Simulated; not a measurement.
Relaxation path of O2Ti (start arrangement: zigzag chain, atoms in the order O-O-Ti). Level of theory: PBE/def2-TZVP, restricted.

```xyz
3

O     -0.2964     0.0000    -1.5471
O      0.5927     0.0000     0.0000
Ti    -0.2964     0.0000     1.5471
```
Charge 0, spin multiplicity 1.

Energy above the end point at the optimiser's evaluations (trial steps that it rejected included):

(evaluation, kcal/mol): (1, 83.31); (2, 62.10); (3, 38.37); (4, 10.64); (5, 2.41); (6, 0.00); (7, 0.00); (8, 0.00)

Distances along the way (Å):

```csv
evaluation,O1–O2,O1–Ti3
1,1.78,3.09
2,1.67,2.73
3,1.60,2.37
5,1.45,1.71
6,1.46,1.79
8,1.46,1.79
```

Outcome: the atoms rearrange to a network that is planar, 3 bonds (2 O with 2 neighbours, 1 Ti with 2 neighbours); minimum (C2v). The multiplicity was held at 1; other spin states were not compared, and one may lie lower. Another start of this set ends 105.6 kcal/mol lower at this level (a bent chain O–Ti–O; C2v).
